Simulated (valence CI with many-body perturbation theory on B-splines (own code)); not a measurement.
The numbers below are computed, except where a source is named.
Fm XXXVIII: input, log and results

The program does CI of the valence electrons with many-body perturbation theory for a frozen closed Dirac-Fock core.

Command, and the settings that its task file holds:

```sh
python run_cv.py task.json out
```

```
atom Fm  Z=100  mass_number=257  rms_radius_fm=5.8852
core [Kr] 4d10 4f14 5s1
valence 5s2 5p1
avg = 1
basis = S
breit = 1
cap = 10000
capref = 1200
cscale = 1
de = 0.0
dress = 0
eps = 2e-08
extrap = 1
h = 0.27
hh = 1
l2 = 3
lcore = 6
maxit = 60
n2 = 5
natural = 1
nlev = 21
nno = [3, 3, 3, 2, 1]
nroot = 26
nsp = [3, 3, 2, 1, 0]
pt2 = 1
qed = 1
rpa = 1
s1 = 1
s2 = 1
s3 = 1
screen = 1
tol = 2e-05
whole = 1
```

Question: What became of the run, and why?

Answer: It gave no result: the perturbation theory needs a core of closed shells. The program said: "the core must hold closed shells only".
